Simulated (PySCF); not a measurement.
Record of a relaxation.

(OMe)3Zr-NH-SiH3, C3H13NO3SiZr (singlet state).
Bonds: Zr1–O2, Zr1–O4, Zr1–O6, Zr1–N8, O2–C3, O4–C5, O6–C7, N8–Si9. Hydrogens: H10, H11, H12 on C3; H13, H14, H15 on C5; H16, H17, H18 on C7; H19 on N8; H20, H21, H22 on Si9.

Method: PySCF 2.14.0, PBE0-D3(BJ)/def2-SVP geometry optimisation, gas phase, def2 core potentials past Kr; density fitting, grid level 1; the optimiser is geomeTRIC in internal coordinates, started from a GFN2-xTB structure with every atom displaced at random (about 0.03 Å). 8 of its 31 geometries are shown. The frame can shift and turn from step to step; on so coarse a grid that alone can change the energy by a few meV, and forces under 0.02 eV/Å are noise.

Step 0: E = -20089.3559 eV, largest atomic force 6.647 eV/Å
```
atom  x, y, z in Å  |  force x, y, z in eV/Å
Zr1     0.042    0.304   -0.157   -2.571   6.075  -0.817
O2      0.555    1.262   -1.737   -0.482   0.330  -1.125
C3      1.856    1.054   -2.087    2.100   0.577   1.838
O4     -0.571   -1.340   -0.622   -3.343  -2.833  -0.116
C5      0.280   -2.090   -1.362    0.664  -0.412   0.427
O6      1.386    0.075    1.050    3.200  -1.088   2.956
C7      0.943   -0.451    2.272   -1.874   1.582   0.419
N8     -1.298    1.666    0.732   -0.660  -2.790   0.744
Si9    -2.798    0.822    1.131    0.985  -0.467  -2.827
H10     2.340    1.979   -2.443    0.006   0.022  -0.128
H11     2.484    0.755   -1.143   -0.511   0.273  -1.284
H12     2.023    0.280   -2.815   -0.040  -0.715  -0.831
H13    -0.059   -3.110   -1.344    0.231  -1.176   0.031
H14     1.249   -1.946   -0.858    0.786  -0.810  -0.615
H15     0.301   -1.777   -2.389    0.255   0.293  -1.118
H16     0.285    0.350    2.810    0.925  -1.197  -0.602
H17     1.770   -0.663    2.918    0.805  -0.488   0.647
H18     0.293   -1.349    2.121    0.412   0.133   0.172
H19    -1.455    2.555    0.337   -0.140   1.576  -0.692
H20    -2.455   -0.357    1.907    0.291  -0.771   0.371
H21    -3.653    0.351   -0.127    0.734   0.250   0.918
H22    -3.684    1.586    1.850   -1.775   1.637   1.632
```

Step 4: E = -20091.3824 eV, largest atomic force 0.960 eV/Å
```
atom  x, y, z in Å  |  force x, y, z in eV/Å
Zr1     0.009    0.427   -0.193    0.146  -0.913   0.195
O2      0.842    1.314   -1.718    0.794  -0.131   0.153
C3      2.188    1.317   -2.177   -0.954   0.048  -0.098
O4     -0.590   -1.388   -0.723    0.853   0.006  -0.159
C5      0.145   -2.364   -1.431    0.034   0.153  -0.168
O6      1.343    0.077    1.221   -0.561   0.030   0.123
C7      1.136   -0.412    2.524    0.436  -0.487  -0.256
N8     -1.591    1.451    0.591   -0.302   0.291  -0.458
Si9    -3.169    0.881    1.096    0.222   0.050   0.575
H10     2.465    2.339   -2.482    0.107  -0.027  -0.026
H11     2.879    0.975   -1.394    0.161   0.005   0.118
H12     2.291    0.643   -3.048    0.032   0.124   0.037
H13    -0.268   -3.384   -1.343   -0.367   0.197   0.099
H14     1.197   -2.474   -1.095   -0.055   0.269   0.237
H15     0.209   -2.122   -2.513   -0.180  -0.042   0.109
H16     0.541    0.271    3.147   -0.096   0.149   0.041
H17     2.086   -0.623    3.058    0.020   0.330  -0.231
H18     0.633   -1.398    2.496   -0.208   0.081  -0.006
H19    -1.607    2.395    0.181   -0.143  -0.062   0.216
H20    -2.921   -0.351    1.921   -0.062   0.122  -0.055
H21    -4.064    0.483   -0.023   -0.129   0.041  -0.186
H22    -3.917    1.897    1.948    0.254  -0.235  -0.260
```

Step 9: E = -20091.7503 eV, largest atomic force 0.464 eV/Å
```
atom  x, y, z in Å  |  force x, y, z in eV/Å
Zr1     0.048    0.437   -0.195   -0.123  -0.065   0.013
O2      1.113    1.285   -1.566    0.060   0.025   0.091
C3      2.326    1.500   -2.188    0.333   0.298  -0.127
O4     -0.499   -1.318   -0.802    0.180  -0.105  -0.088
C5     -0.013   -2.484   -1.388   -0.423  -0.007   0.016
O6      1.142    0.079    1.358   -0.027  -0.055   0.130
C7      1.138   -0.429    2.648    0.129   0.179   0.174
N8     -1.632    1.487    0.400   -0.274  -0.191  -0.082
Si9    -3.131    0.749    0.934    0.168   0.410  -0.100
H10     2.464    2.574   -2.416   -0.054  -0.061  -0.084
H11     3.185    1.209   -1.553   -0.079  -0.078   0.037
H12     2.412    0.937   -3.137   -0.088   0.033   0.032
H13    -0.704   -3.325   -1.194    0.073   0.012   0.014
H14     0.979   -2.761   -0.989    0.044  -0.018  -0.007
H15     0.065   -2.377   -2.486    0.066   0.005   0.013
H16     0.571    0.218    3.343   -0.079  -0.005  -0.066
H17     2.165   -0.483    3.052    0.018  -0.132  -0.064
H18     0.686   -1.437    2.681    0.069  -0.039   0.043
H19    -1.727    2.489    0.232    0.005  -0.006  -0.005
H20    -2.803   -0.523    1.649   -0.024  -0.001   0.000
H21    -4.080    0.440   -0.183   -0.004  -0.088  -0.017
H22    -3.867    1.689    1.843    0.032  -0.109   0.076
```

Step 13: E = -20091.8649 eV, largest atomic force 0.383 eV/Å
```
atom  x, y, z in Å  |  force x, y, z in eV/Å
Zr1     0.136    0.420   -0.183   -0.317   0.148  -0.155
O2      1.348    1.270   -1.417    0.001   0.089   0.012
C3      2.442    1.695   -2.142    0.092   0.131  -0.059
O4     -0.450   -1.294   -0.830    0.105  -0.146  -0.141
C5     -0.283   -2.569   -1.343   -0.210  -0.072   0.018
O6      1.012    0.074    1.485    0.170   0.013   0.280
C7      1.188   -0.415    2.763    0.037  -0.058   0.179
N8     -1.607    1.486    0.185   -0.171  -0.271   0.131
Si9    -3.040    0.649    0.745    0.103   0.261  -0.148
H10     2.408    2.789   -2.301   -0.010  -0.014  -0.040
H11     3.390    1.471   -1.621    0.003  -0.041   0.019
H12     2.480    1.211   -3.135   -0.012   0.007   0.007
H13    -1.164   -3.197   -1.118    0.038   0.023  -0.005
H14     0.602   -3.068   -0.908    0.029  -0.016  -0.004
H15    -0.161   -2.551   -2.441    0.020   0.016   0.004
H16     0.621    0.169    3.511   -0.044   0.033  -0.056
H17     2.249   -0.381    3.066    0.029  -0.027  -0.055
H18     0.844   -1.463    2.832    0.038  -0.030   0.059
H19    -1.751    2.491    0.117    0.091   0.042  -0.097
H20    -2.620   -0.628    1.403   -0.012   0.004   0.008
H21    -4.003    0.308   -0.351   -0.017  -0.059  -0.017
H22    -3.804    1.486    1.726    0.036  -0.034   0.061
```

Step 17: E = -20091.9680 eV, largest atomic force 0.103 eV/Å
```
atom  x, y, z in Å  |  force x, y, z in eV/Å
Zr1     0.213    0.174   -0.119   -0.036  -0.051   0.020
O2      1.420    1.215   -1.206   -0.046   0.008   0.025
C3      2.396    1.887   -1.917   -0.014  -0.067   0.001
O4     -0.292   -1.523   -0.884    0.064   0.017  -0.017
C5     -0.544   -2.765   -1.436    0.020   0.052   0.038
O6      0.972   -0.096    1.636    0.022  -0.034  -0.022
C7      1.484   -0.305    2.902   -0.048   0.062  -0.067
N8     -1.541    1.263    0.036    0.073   0.003   0.049
Si9    -3.101    0.670    0.506    0.011  -0.036  -0.001
H10     2.156    2.962   -2.000    0.008   0.014   0.008
H11     3.382    1.796   -1.427    0.008   0.021  -0.003
H12     2.490    1.485   -2.942    0.011   0.001  -0.010
H13    -1.577   -3.089   -1.219   -0.014  -0.004   0.001
H14     0.141   -3.531   -1.031   -0.005   0.000   0.002
H15    -0.419   -2.747   -2.534   -0.004  -0.003  -0.007
H16     1.000    0.362    3.639    0.010  -0.015   0.015
H17     2.570   -0.105    2.930    0.004  -0.005   0.016
H18     1.323   -1.346    3.234   -0.002  -0.011   0.003
H19    -1.500    2.267   -0.137   -0.044   0.015  -0.044
H20    -2.904   -0.646    1.196   -0.001   0.000  -0.009
H21    -4.039    0.425   -0.640   -0.009   0.035   0.001
H22    -3.796    1.601    1.455   -0.007   0.000   0.001
```

Step 21: E = -20091.9768 eV, largest atomic force 0.089 eV/Å
```
atom  x, y, z in Å  |  force x, y, z in eV/Å
Zr1     0.209    0.176   -0.115    0.027   0.060   0.016
O2      1.392    1.215   -1.225    0.012   0.014   0.019
C3      2.408    1.850   -1.911    0.039   0.039  -0.025
O4     -0.217   -1.537   -0.883   -0.018   0.011  -0.004
C5     -0.492   -2.771   -1.433   -0.044  -0.058  -0.018
O6      0.974   -0.080    1.637   -0.016   0.001  -0.030
C7      1.436   -0.306    2.916    0.036  -0.033   0.074
N8     -1.541    1.276    0.030   -0.066  -0.027  -0.016
Si9    -3.111    0.714    0.509   -0.013   0.048   0.027
H10     2.171    2.919   -2.066   -0.008  -0.015  -0.010
H11     3.364    1.800   -1.359   -0.003  -0.016   0.007
H12     2.568    1.395   -2.905   -0.009  -0.001   0.008
H13    -1.543   -3.063   -1.248    0.016   0.006  -0.001
H14     0.154   -3.558   -1.002    0.007   0.003   0.003
H15    -0.335   -2.768   -2.527    0.005   0.002   0.009
H16     0.896    0.313    3.655   -0.012   0.010  -0.012
H17     2.512   -0.067    3.003   -0.011   0.005  -0.013
H18     1.306   -1.364    3.210   -0.001   0.010  -0.007
H19    -1.529    2.254   -0.262    0.027  -0.018  -0.013
H20    -2.936   -0.629    1.148    0.005  -0.007  -0.015
H21    -4.078    0.559   -0.627    0.006  -0.014  -0.013
H22    -3.773    1.628    1.499    0.021  -0.021   0.015
```

Step 26: E = -20091.9837 eV, largest atomic force 0.060 eV/Å
```
atom  x, y, z in Å  |  force x, y, z in eV/Å
Zr1     0.255    0.204   -0.144   -0.021  -0.032  -0.003
O2      1.470    1.241   -1.225    0.002   0.022   0.011
C3      2.506    1.842   -1.915   -0.027  -0.031   0.013
O4     -0.155   -1.517   -0.907    0.005   0.006  -0.024
C5     -0.541   -2.742   -1.414    0.029   0.024   0.018
O6      0.940   -0.041    1.643    0.010  -0.017   0.017
C7      1.303   -0.249    2.959   -0.022   0.015  -0.038
N8     -1.521    1.267   -0.056    0.039  -0.012  -0.043
Si9    -3.041    0.645    0.496    0.005  -0.019   0.001
H10     2.258    2.890   -2.162    0.001   0.009   0.000
H11     3.437    1.849   -1.319    0.007   0.005   0.000
H12     2.714    1.315   -2.864    0.007  -0.003  -0.009
H13    -1.619   -2.918   -1.248   -0.015  -0.006   0.004
H14     0.013   -3.566   -0.930   -0.001  -0.010   0.002
H15    -0.353   -2.803   -2.501    0.001  -0.001  -0.005
H16     0.650    0.317    3.647    0.001   0.000   0.011
H17     2.344    0.074    3.141    0.012   0.004   0.009
H18     1.231   -1.318    3.230    0.001  -0.007   0.004
H19    -1.546    2.218   -0.423   -0.022   0.026   0.016
H20    -2.781   -0.743    0.994   -0.002  -0.001   0.006
H21    -4.084    0.558   -0.580   -0.003   0.013   0.003
H22    -3.644    1.434    1.620   -0.006   0.014   0.007
```

Step 30: E = -20091.9862 eV, largest atomic force 0.021 eV/Å
```
atom  x, y, z in Å  |  force x, y, z in eV/Å
Zr1     0.249    0.192   -0.163    0.000   0.015  -0.005
O2      1.484    1.251   -1.198    0.005  -0.003   0.010
C3      2.520    1.826   -1.908    0.010   0.012  -0.006
O4     -0.135   -1.515   -0.970   -0.009   0.001   0.011
C5     -0.495   -2.763   -1.438   -0.006  -0.014  -0.009
O6      0.900   -0.080    1.632   -0.003  -0.004  -0.011
C7      1.233   -0.253    2.960    0.009  -0.002   0.018
N8     -1.515    1.274   -0.080   -0.002   0.001   0.001
Si9    -3.034    0.683    0.511   -0.006   0.006   0.005
H10     2.287    2.875   -2.165   -0.001  -0.004  -0.001
H11     3.458    1.826   -1.323   -0.002  -0.003   0.001
H12     2.710    1.284   -2.852   -0.001   0.000   0.003
H13    -1.572   -2.953   -1.278    0.005   0.002   0.000
H14     0.067   -3.563   -0.922    0.001   0.003   0.000
H15    -0.295   -2.857   -2.520    0.001   0.001   0.002
H16     0.555    0.317    3.621   -0.002  -0.001  -0.004
H17     2.264    0.090    3.162   -0.004  -0.001  -0.003
H18     1.169   -1.317    3.254    0.000   0.002  -0.002
H19    -1.525    2.244   -0.393    0.000  -0.006  -0.004
H20    -2.802   -0.730    0.955   -0.002   0.000   0.000
H21    -4.121    0.670   -0.524    0.002  -0.001  -0.003
H22    -3.566    1.455    1.682    0.004  -0.003  -0.003
```

Q: Summarise the path.

A: The energy falls by 253.79 kJ/mol from step 0 to step 30; nine tenths of that is first reached at step 9. It rises by more than 0.2 meV at step 10. The largest force goes from 6.647 to 0.021 eV/Å. Among the bonds Si9–H22 changes most, from 1.373 to 1.501 Å; the atoms move by 1.045 Å rms after alignment.

Q: Follow the three bonds and two angles with the largest change from start to end.

A: 
```json
{"step": "0", "E above end (kJ/mol)": "253.79", "largest force (eV/Å)": "6.647", "Si9–H22 (Å)": "1.373", "Zr1–O4 (Å)": "1.814", "Zr1–O6 (Å)": "1.821", "Zr1–O6–C7 (°)": "113.0", "Zr1–O4–C5 (°)": "115.4"}
{"step": "1", "E above end (kJ/mol)": "121.87", "largest force (eV/Å)": "1.917", "Si9–H22 (Å)": "1.469", "Zr1–O4 (Å)": "1.948", "Zr1–O6 (Å)": "1.954", "Zr1–O6–C7 (°)": "112.0", "Zr1–O4–C5 (°)": "113.7"}
{"step": "3", "E above end (kJ/mol)": "77.91", "largest force (eV/Å)": "0.822", "Si9–H22 (Å)": "1.517", "Zr1–O4 (Å)": "1.975", "Zr1–O6 (Å)": "1.973", "Zr1–O6–C7 (°)": "119.9", "Zr1–O4–C5 (°)": "119.8"}
{"step": "4", "E above end (kJ/mol)": "58.26", "largest force (eV/Å)": "0.960", "Si9–H22 (Å)": "1.522", "Zr1–O4 (Å)": "1.984", "Zr1–O6 (Å)": "1.976", "Zr1–O6–C7 (°)": "128.7", "Zr1–O4–C5 (°)": "127.5"}
{"step": "5", "E above end (kJ/mol)": "46.21", "largest force (eV/Å)": "1.035", "Si9–H22 (Å)": "1.512", "Zr1–O4 (Å)": "1.975", "Zr1–O6 (Å)": "1.967", "Zr1–O6–C7 (°)": "134.1", "Zr1–O4–C5 (°)": "132.1"}
{"step": "7", "E above end (kJ/mol)": "30.61", "largest force (eV/Å)": "0.459", "Si9–H22 (Å)": "1.493", "Zr1–O4 (Å)": "1.939", "Zr1–O6 (Å)": "1.942", "Zr1–O6–C7 (°)": "141.3", "Zr1–O4–C5 (°)": "137.9"}
{"step": "8", "E above end (kJ/mol)": "25.67", "largest force (eV/Å)": "0.427", "Si9–H22 (Å)": "1.497", "Zr1–O4 (Å)": "1.934", "Zr1–O6 (Å)": "1.940", "Zr1–O6–C7 (°)": "143.5", "Zr1–O4–C5 (°)": "140.8"}
{"step": "9", "E above end (kJ/mol)": "22.76", "largest force (eV/Å)": "0.464", "Si9–H22 (Å)": "1.501", "Zr1–O4 (Å)": "1.936", "Zr1–O6 (Å)": "1.933", "Zr1–O6–C7 (°)": "144.5", "Zr1–O4–C5 (°)": "142.4"}
{"step": "10", "E above end (kJ/mol)": "79.74", "largest force (eV/Å)": "3.168", "Si9–H22 (Å)": "1.503", "Zr1–O4 (Å)": "1.943", "Zr1–O6 (Å)": "2.107", "Zr1–O6–C7 (°)": "124.0", "Zr1–O4–C5 (°)": "144.4"}
{"step": "12", "E above end (kJ/mol)": "17.92", "largest force (eV/Å)": "0.688", "Si9–H22 (Å)": "1.500", "Zr1–O4 (Å)": "1.932", "Zr1–O6 (Å)": "1.908", "Zr1–O6–C7 (°)": "150.2", "Zr1–O4–C5 (°)": "149.0"}
{"step": "13", "E above end (kJ/mol)": "11.70", "largest force (eV/Å)": "0.383", "Si9–H22 (Å)": "1.499", "Zr1–O4 (Å)": "1.923", "Zr1–O6 (Å)": "1.916", "Zr1–O6–C7 (°)": "158.3", "Zr1–O4–C5 (°)": "155.3"}
{"step": "14", "E above end (kJ/mol)": "5.00", "largest force (eV/Å)": "0.240", "Si9–H22 (Å)": "1.500", "Zr1–O4 (Å)": "1.922", "Zr1–O6 (Å)": "1.925", "Zr1–O6–C7 (°)": "170.8", "Zr1–O4–C5 (°)": "165.3"}
{"step": "16", "E above end (kJ/mol)": "2.61", "largest force (eV/Å)": "0.161", "Si9–H22 (Å)": "1.500", "Zr1–O4 (Å)": "1.929", "Zr1–O6 (Å)": "1.932", "Zr1–O6–C7 (°)": "177.5", "Zr1–O4–C5 (°)": "172.6"}
{"step": "17", "E above end (kJ/mol)": "1.76", "largest force (eV/Å)": "0.103", "Si9–H22 (Å)": "1.499", "Zr1–O4 (Å)": "1.929", "Zr1–O6 (Å)": "1.931", "Zr1–O6–C7 (°)": "178.5", "Zr1–O4–C5 (°)": "175.3"}
{"step": "18", "E above end (kJ/mol)": "1.47", "largest force (eV/Å)": "0.069", "Si9–H22 (Å)": "1.500", "Zr1–O4 (Å)": "1.926", "Zr1–O6 (Å)": "1.929", "Zr1–O6–C7 (°)": "178.1", "Zr1–O4–C5 (°)": "176.1"}
{"step": "20", "E above end (kJ/mol)": "1.13", "largest force (eV/Å)": "0.052", "Si9–H22 (Å)": "1.500", "Zr1–O4 (Å)": "1.924", "Zr1–O6 (Å)": "1.929", "Zr1–O6–C7 (°)": "176.7", "Zr1–O4–C5 (°)": "177.3"}
{"step": "21", "E above end (kJ/mol)": "0.91", "largest force (eV/Å)": "0.089", "Si9–H22 (Å)": "1.501", "Zr1–O4 (Å)": "1.925", "Zr1–O6 (Å)": "1.929", "Zr1–O6–C7 (°)": "175.9", "Zr1–O4–C5 (°)": "178.7"}
{"step": "22", "E above end (kJ/mol)": "0.70", "largest force (eV/Å)": "0.113", "Si9–H22 (Å)": "1.502", "Zr1–O4 (Å)": "1.925", "Zr1–O6 (Å)": "1.930", "Zr1–O6–C7 (°)": "175.1", "Zr1–O4–C5 (°)": "179.4"}
{"step": "23", "E above end (kJ/mol)": "0.54", "largest force (eV/Å)": "0.085", "Si9–H22 (Å)": "1.502", "Zr1–O4 (Å)": "1.926", "Zr1–O6 (Å)": "1.930", "Zr1–O6–C7 (°)": "175.1", "Zr1–O4–C5 (°)": "178.7"}
{"step": "25", "E above end (kJ/mol)": "0.31", "largest force (eV/Å)": "0.054", "Si9–H22 (Å)": "1.500", "Zr1–O4 (Å)": "1.926", "Zr1–O6 (Å)": "1.929", "Zr1–O6–C7 (°)": "174.7", "Zr1–O4–C5 (°)": "176.6"}
{"step": "26", "E above end (kJ/mol)": "0.24", "largest force (eV/Å)": "0.060", "Si9–H22 (Å)": "1.499", "Zr1–O4 (Å)": "1.926", "Zr1–O6 (Å)": "1.929", "Zr1–O6–C7 (°)": "174.3", "Zr1–O4–C5 (°)": "175.8"}
{"step": "27", "E above end (kJ/mol)": "0.16", "largest force (eV/Å)": "0.075", "Si9–H22 (Å)": "1.500", "Zr1–O4 (Å)": "1.926", "Zr1–O6 (Å)": "1.929", "Zr1–O6–C7 (°)": "173.9", "Zr1–O4–C5 (°)": "175.0"}
{"step": "29", "E above end (kJ/mol)": "0.03", "largest force (eV/Å)": "0.035", "Si9–H22 (Å)": "1.501", "Zr1–O4 (Å)": "1.926", "Zr1–O6 (Å)": "1.929", "Zr1–O6–C7 (°)": "173.9", "Zr1–O4–C5 (°)": "174.3"}
{"step": "30", "E above end (kJ/mol)": "0.00", "largest force (eV/Å)": "0.021", "Si9–H22 (Å)": "1.501", "Zr1–O4 (Å)": "1.927", "Zr1–O6 (Å)": "1.929", "Zr1–O6–C7 (°)": "174.1", "Zr1–O4–C5 (°)": "174.2"}
```

The cost below is that of the whole optimisation. Hardware: Intel Xeon at 2.50 GHz, one thread, shared host with 64 logical CPUs at a one-minute load of 59. Cost: 43 min wall, 37 min CPU, 1.3 GiB resident at most.
